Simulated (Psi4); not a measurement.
ClTl (SMILES [Cl][Tl]), singlet, geometry from GFN2-xTB (such geometries of metal compounds can be far from the true shape) (core potentials on Tl).

Input for Psi4:
```
memory 2 GB

molecule mol {
0 1
Tl   -0.000000   -0.000000   -0.449804
Cl    0.000000    0.000000    2.143186
}

set {
  basis def2-svp
  reference rks
}

energy('pbe0')
print_variables()
```

Problem. What does this run give for the number of basis functions, total energy, dipole moment?

Solution. 
| Quantity | Result |
|---|---|
| number of basis functions | 44 |
| total energy | -632.4920 Eh |
| dipole moment | 4.64 D |
